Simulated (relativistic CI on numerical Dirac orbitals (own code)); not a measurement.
**Fl⁹³⁺: q coefficients and field-shift factors**

Calculated at this level of theory: Dirac-Coulomb-Breit CI, separate exchange-only KLI orbitals for each configuration, derivatives by finite differences, unscaled Slater integrals, QED left out (own radial code, finite nucleus).

CI space (outside the closed core [Ne]): 3s2 3p6 3d3, 3s2 3p5 3d4, 3s 3p6 3d4, 3p6 3d5, 3s2 3p6 3d2 4s, 3s2 3p6 3d2 4p, 3s2 3p6 3d2 4d, 3s2 3p5 3d3 4s. Levels of other configurations are missing.

With x = (α/α₀)² − 1 an excitation energy changes as ω = ω₀ + qx; K = 2q/ω₀ is the relative enhancement. Terms are leading LS components, so labels can repeat. The field-shift factor is F = δν/δ⟨r²⟩ for the transition from the lowest level.

Lowest level 3s2 3p6 3d3 2D_3/2.

```csv
Level,ω₀ (cm⁻¹),q (cm⁻¹),K,F (GHz/fm²)
3s2 3p5 3d4 2P°_3/2,4239901,594800,0.281,1180
3s2 3p6 3d3 4F_5/2,4321381,4.677e+06,2.16,1450
3s2 3p6 3d3 4P_3/2,4406198,4.685e+06,2.13,1450
3s2 3p6 3d3 2H_9/2,4416556,4.617e+06,2.09,1450
3s2 3p6 3d3 2G_7/2,4447596,4.641e+06,2.09,1450
3s2 3p6 3d3 4P_1/2,4479832,4.676e+06,2.09,1450
3s2 3p6 3d3 2D_5/2,4850093,4.713e+06,1.94,1480
3s2 3p5 3d4 4D°_5/2,8466324,5.251e+06,1.24,2620
3s2 3p5 3d4 4P°_1/2,8571870,5.249e+06,1.22,2610
3s2 3p5 3d4 2D°_3/2,8579449,5.25e+06,1.22,2620
3s2 3p5 3d4 4F°_9/2,8580670,5.196e+06,1.21,2620
3s2 3p5 3d4 2F°_7/2,8597032,5.21e+06,1.21,2620
3s2 3p5 3d4 2H°_11/2,8600177,5.153e+06,1.2,2610
3s2 3p5 3d4 2F°_7/2,8687207,5.215e+06,1.2,2630
3s2 3p6 3d3 4F_7/2,8754266,9.358e+06,2.14,2900
3s2 3p5 3d4 2F°_5/2,8771187,5.231e+06,1.19,2630
3s2 3p6 3d3 4F_9/2,8809316,9.33e+06,2.12,2900
3s2 3p5 3d4 4D°_3/2,8862329,5.271e+06,1.19,2650
3s2 3p5 3d4 2G°_9/2,8862839,5.203e+06,1.17,2640
3s2 3p5 3d4 4D°_5/2,8885150,5.261e+06,1.18,2650
3s2 3p6 3d3 2H_11/2,8916403,9.299e+06,2.09,2910
3s2 3p6 3d3 4P_3/2,8918089,9.389e+06,2.11,2910
3s2 3p5 3d4 2F°_7/2,8940868,5.24e+06,1.17,2640
```

At this charge energies of transitions that change n are usually good to better than 1 %, and those within a shell (Δn = 0) to a few per cent.
